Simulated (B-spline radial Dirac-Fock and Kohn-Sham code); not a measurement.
# Magnetic form factor of the 5d shell of Md²⁸⁺

System: Md²⁸⁺ in the configuration [Xe] 4f14 5d5.

Model: Dirac-Fock densities. Program: a B-spline atomic structure program. ⟨j_K⟩ is the integral of the 5d radial density with the spherical Bessel function j_K(4πsr), s = sin θ/λ.

| s (Å⁻¹) | ⟨j0⟩ | ⟨j2⟩ | ⟨j4⟩ |
| --- | --- | --- | --- |
| 0 | 1.0000 | 0.0000 | 0.0000 |
| 0.05 | 0.9915 | 0.0034 | 0.0000 |
| 0.1 | 0.9662 | 0.0134 | 0.0001 |
| 0.15 | 0.9253 | 0.0295 | 0.0003 |
| 0.2 | 0.8704 | 0.0506 | 0.0009 |
| 0.25 | 0.8038 | 0.0754 | 0.0022 |
| 0.3 | 0.7282 | 0.1027 | 0.0043 |
| 0.35 | 0.6463 | 0.1308 | 0.0076 |
| 0.4 | 0.5611 | 0.1582 | 0.0123 |
| 0.45 | 0.4755 | 0.1834 | 0.0183 |
| 0.5 | 0.3921 | 0.2053 | 0.0259 |
| 0.6 | 0.2407 | 0.2355 | 0.0449 |
| 0.7 | 0.1203 | 0.2442 | 0.0676 |
| 0.8 | 0.0364 | 0.2320 | 0.0911 |
| 0.9 | -0.0118 | 0.2029 | 0.1119 |
| 1 | -0.0303 | 0.1632 | 0.1271 |
| 1.1 | -0.0275 | 0.1198 | 0.1349 |
| 1.2 | -0.0121 | 0.0786 | 0.1345 |
| 1.4 | 0.0280 | 0.0172 | 0.1129 |
| 1.6 | 0.0534 | -0.0088 | 0.0757 |

Radial moments of the shell: ⟨r²⟩ = 0.4653, ⟨r⁴⟩ = 0.3009, ⟨r⁶⟩ = 0.2477 in powers of bohr.

Values without a named source are computed, but for edge energies of neutral atoms, which are taken from tables.
